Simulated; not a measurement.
Reactions of C9H12 (`Cc1ccc(C)c(C)c1`).

Program: an electronic-structure code. Geometries: PBE0-D4/def2-TZVP. ΔE: electronic, gas phase. CCSD(T)/CBS is the MP2 limit (def2-TZVPP, def2-QZVPP) plus CCSD(T) − MP2 in def2-TZVPP, frozen cores. This one scheme is used for every species, atoms too. For atomizations the MP2-based limit and the directly extrapolated one differ by several kJ/mol either way, and by 10 to 25 for some Ge, Se and Sn compounds, so smaller differences from it don't rank the levels. Functionals use def2-TZVPP. No spin–orbit coupling; open shells (•) take unrestricted orbitals. Spin–orbit coupling would lower the free atoms: a little for C. One conformer a species, not always the lowest.

| reaction | CCSD(T)/CBS(def2) (kJ/mol) |
| --- | --- |
| `Cc1ccc(C)c(C)c1` → `[CH2]` (triplet) + `Cc1ccc(C)cc1` | 446 |
| `Cc1ccc(C)c(C)c1` + `CC(=N)O` → `COC(C)=N` + `Cc1cccc(C)c1` | ? |
| `Cc1ccc(C)c(C)c1` + H₂ → `Cc1cccc(C)c1` + CH₄ | ? |
| `Cc1ccc(C)c(C)c1` + H₂ → `Cc1ccc(C)cc1` + CH₄ | -57 |
| `Cc1ccc(C)c(C)c1` → `Cc1cc(C)cc(C)c1` | 1 |
| `Cc1ccc(C)c(C)c1` → `CCc1cccc(C)c1` | 9 |
| `Cc1ccc(C)c(C)c1` → `[CH2]` (triplet) + `Cc1ccccc1C` | 444 |
| `Cc1ccc(C)c(C)c1` + `N=C(O)F` → `C/N=C(/O)F` + `Cc1ccccc1C` | ? |
| `Cc1ccc(C)c(C)c1` + H₂O → `Cc1ccc(O)cc1C` + CH₄ | 27 |
| `Cc1ccc(C)c(C)c1` → 9 C• + 12 H• | 9428 |

(1) Fill in the missing values. (An estimate is asked.)

Largest T1 diagnostic: 0.013, for `N=C(O)F`.

Results:

(1) Computed: `Cc1ccc(C)c(C)c1` + `CC(=N)O` → `COC(C)=N` + `Cc1cccc(C)c1`: +54.8 kJ/mol; `Cc1ccc(C)c(C)c1` + H₂ → `Cc1cccc(C)c1` + CH₄: -57.7 kJ/mol; `Cc1ccc(C)c(C)c1` + `N=C(O)F` → `C/N=C(/O)F` + `Cc1ccccc1C`: +38.2 kJ/mol.

Wall times of runs on species here (2 to 21 atoms): PBE0-D4/def2-TZVP vibrational analysis (7 runs), 0.15 to 94 s each on 2 to 4 threads; CCSD(T)/def2-TZVPP single point (15 runs), 0.1 to 99 s each on 2 to 4 threads, plus one NVIDIA H100 GPU for 7 of the runs. They ran on various AMD EPYC, Arm Neoverse and Intel Xeon processors (where recorded). Some hosts and some GPUs were shared with other jobs. The program was a development build.
